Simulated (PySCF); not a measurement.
Several compounds and their computed core spectra got separated.

Method: PySCF, delta-SCF UKS SCAN, pcX-2 on the ionised atom, pcseg-1 elsewhere, spin-free X2C. Geometries: PBE0-D3(BJ)/def2-SVP; isolated species, one conformer each.

Line lists (1s up to Mg, 2p3/2 beyond; areas count atoms within a level, one atom standing for each set equivalent by bonding):
1. C 1s: 289.72 (area 1), 289.83 (area 1), 290.48 (area 1), 291.30 (area 2) eV; N 1s: 403.98 eV; Si 2p3/2: 105.80 (area 1), 105.86 (area 1) eV
2. C 1s: 290.87 (area 1), 292.69 (area 1) eV; N 1s: 404.92 eV; O 1s: 537.57 eV; Si 2p3/2: 106.96 eV
3. B 1s: 193.71 eV; C 1s: 290.93 (area 2), 291.00 (area 2), 291.32 (area 1), 292.57 (area 1), 292.58 (area 1) eV; N 1s: 406.48 eV

Structures:
A. `CN(C)[Si@H]1CCC[SiH2]1`
B. `[BH3-][N+]#CCC1CCCC1`
C. `CC(=O)[SiH2]N`

Problem. Which list belongs to which compound?

Solution. 
- 1 = A: no other candidate has this set of levels. C 1s: 289.72 sp3 carbon bound to silicon, 289.83 sp3 carbon bound to silicon, 290.48 ring CH2 carbon, 291.30 N-methyl carbon (×2); N 1s: 403.98 silicon-bound nitrogen; Si 2p3/2: 105.80 SiH2 silicon, 105.86 SiH silicon.
- 2 = C: no other candidate has this set of levels. C 1s: 290.87 methyl carbon next to a carbonyl, 292.69 carbonyl carbon; N 1s: 404.92 silicon-bound nitrogen; O 1s: 537.57 carbonyl oxygen; Si 2p3/2: 106.96 SiH2 silicon.
- 3 = B: no other candidate has this set of levels. B 1s: 193.71 four-coordinate boron; C 1s: 290.93 ring CH2 carbon (×2), 291.00 ring CH2 carbon (×2), 291.32 sp3 CH carbon, 292.57 chain CH2 carbon, 292.58 triply bonded carbon; N 1s: 406.48 nitrogen bonded to B and C.

Spin–orbit and ligand-field terms were added within each 2p shell after the spin-free SCF. 1 of these hole states is spin-contaminated (⟨S²⟩ 0.86, against 0.75; counted from 0.85) and less certain.

Cost: 3 timed runs behind this (inputs of 12 to 23 atoms) took 37 s to 3.8 min of wall time each, on one thread of Arm Neoverse V1. The hosts were shared with other jobs, which can slow a run.
